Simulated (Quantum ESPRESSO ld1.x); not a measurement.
Q: These are the eigenvalues of the occupied orbitals of an atom or ion with whole-number occupations (hartree). Calculated with ld1.x of Quantum ESPRESSO 7.5: non-relativistic Kohn-Sham, LDA (Slater exchange, Perdew-Zunger correlation), spin-polarised, spherical densities, point nucleus, Perdew-Zunger self-interaction correction.

orbital  eigenvalue
1s up      -4512.50

Which element is it, and in what charge state? The configuration may be excited. Open shells, if any, are filled with parallel spins first.

A: Z = 95, americium, charge +94: Am94+ in 1s1. The 1s level, -4512.5 hartree, gives Z - s = 95.0 by -(Z - s)^2/2, which with screening narrows Z to a few neighbours, and with so few levels the electron count can be read from the list.

The calculation behind this took 0.85 s on one thread (processor not recorded).
